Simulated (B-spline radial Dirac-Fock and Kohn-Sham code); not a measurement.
Binding energies of Bk²⁶⁺

System: Bk²⁶⁺, configuration 1s2 2s2 2p6 3s2 3p6 3d10 4s2 4p6 4d10 4f14 5s2 5p6 5d3; nuclear rms radius 5.8153 fm (A = 247).

Input file task.json (cfg lists n, l and occupation; rrms is the nuclear radius in fm):

```json
{"items": [{
  "Z": 97,
  "q": 26,
  "cfg": [[1, 0, 2], [2, 0, 2], [2, 1, 6], [3, 0, 2], [3, 1, 6], [3, 2, 10], [4, 0, 2], [4, 1, 6], [4, 2, 10], [4, 3, 14], [5, 0, 2], [5, 1, 6], [5, 2, 3]],
  "A": 247,
  "rrms": 5.8153,
  "do": ["binding"]
}]}
```

Run with: `python xray_run.py task.json out`

Method: multi-electron Dirac-Fock with separately optimised hole states, Breit and Lamb-shift corrections added in first order. Computed with an atomic code on a B-spline grid. Correlation energy is missing from these numbers. Energies are counted from the vacuum level.

All terms are in eV, carry their sign (relaxation lowers the binding energy) and add up to the binding energy; ⟨r⟩ is the mean radius of the orbital in the initial state.

| subshell | −ε (Koopmans) | relaxation | Breit | self-energy | vacuum polarisation | binding energy | ⟨r⟩ (bohr) |
| --- | --- | --- | --- | --- | --- | --- | --- |
| 1s | 133242.0 | -96.35 | -578.87 | -424.89 | 115.01 | 132256.9 | 0.013 |
| 2s | 26152.6 | -52.53 | -74.12 | -72.13 | 19.00 | 25972.8 | 0.052 |
| 2p1/2 | 25264.3 | -58.72 | -122.51 | -8.31 | 2.72 | 25077.5 | 0.042 |
| 2p3/2 | 20262.3 | -51.57 | -62.62 | -6.72 | -0.54 | 20140.8 | 0.053 |
| 3s | 7303.6 | -25.20 | -15.23 | -16.99 | 4.50 | 7250.7 | 0.136 |
| 3p1/2 | 6899.2 | -26.88 | -25.41 | -2.41 | 0.71 | 6845.2 | 0.127 |
| 3p3/2 | 5717.7 | -23.12 | -12.22 | -1.83 | -0.17 | 5680.4 | 0.146 |
| 3d3/2 | 5089.7 | -26.86 | -11.12 | 1.02 | -0.19 | 5052.6 | 0.126 |
| 3d5/2 | 4859.2 | -25.65 | -7.45 | 0.45 | -0.18 | 4826.3 | 0.132 |
| 4s | 2446.4 | -7.46 | -3.85 | -4.65 | 1.24 | 2431.6 | 0.292 |
| 4p1/2 | 2259.3 | -7.68 | -6.41 | -0.58 | 0.19 | 2244.9 | 0.290 |
| 4p3/2 | 1936.3 | -6.04 | -2.76 | -0.43 | -0.06 | 1927.0 | 0.325 |
| 4d3/2 | 1640.1 | -6.48 | -2.19 | 0.31 | -0.06 | 1631.6 | 0.320 |
| 4d5/2 | 1581.1 | -6.01 | -1.27 | 0.17 | -0.06 | 1573.9 | 0.330 |
| 4f5/2 | 1193.2 | -6.96 | -0.40 | 0.29 | -0.05 | 1186.1 | 0.313 |
| 4f7/2 | 1177.2 | -6.70 | 0.02 | 0.23 | -0.05 | 1170.7 | 0.318 |
| 5s | 1032.9 | -1.05 | -1.15 | -1.36 | 0.36 | 1029.7 | 0.579 |
| 5p1/2 | 948.5 | -1.06 | -1.80 | -0.15 | 0.05 | 945.6 | 0.591 |
| 5p3/2 | 855.0 | -0.79 | -0.77 | -0.11 | -0.02 | 853.4 | 0.650 |
| 5d | 725.0 | -0.65 | -0.40 | 0.07 | -0.02 | 724.0 | 0.698 |

For the deepest level, K (1s), the Breit terms make up -0.438 % of the binding energy, QED -0.234 % and orbital relaxation -0.073 %.

Going to the tabulated ground configuration of the next ion removes an electron from O4,5 (5d), computed at 724.0 eV. NIST lists 733 ± 4 eV as the ionisation energy of this species (theoretical), +9.03 eV from the computed value. Where a p, d or f shell is open in either ion the computed value averages over both j values and all terms, while the table refers to the lowest levels; that difference holds spin-orbit splitting (largest in heavy or highly charged ions), term energies where several electrons share open shells, and correlation, and it can reach 10 % or more.
